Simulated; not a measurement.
Polarisability of the radon ion Rn+, [Hg] 6p5, at imaginary frequency. Method: scalar-relativistic Kohn-Sham, LDA (Slater exchange, Perdew-Wang correlation), spin-polarised, spherical densities, finite nucleus; open shells are filled with parallel spins first (spin-orbit coupling, left out, can overturn this in heavy ions); Fermi nuclear charge, rms radius 5.6915 fm; computed with a radial shooting solver on a logarithmic mesh with Libxc functionals. Response by self-consistent Sternheimer equations with the Hartree and adiabatic LDA kernel, the relativistic mass of each level held fixed and spin-orbit coupling left out.

w (hartree),alpha1(iw) (bohr^3)
0.00266,22.45
0.0143,22.44
0.0360,22.35
0.0697,22.08
0.118,21.41
0.186,20.07
0.280,17.79
0.413,14.57
0.605,10.83
0.892,7.281
1.35,4.473
2.12,2.517
3.59,1.233
6.94,0.4594
17.5,0.1069

Static values: alpha1 = 22.45 bohr^3 (3.327 angstrom^3; uncoupled 37.28). C6 = 229.6, triple-dipole C9 = 3652 atomic units. One-pole (London) frequency 4 C6 / (3 alpha1^2) = 0.607 hartree, against 0.583 for minus the highest occupied eigenvalue.

Timing: the calculation behind this took 1.9 s of wall time on one thread (processor not recorded).
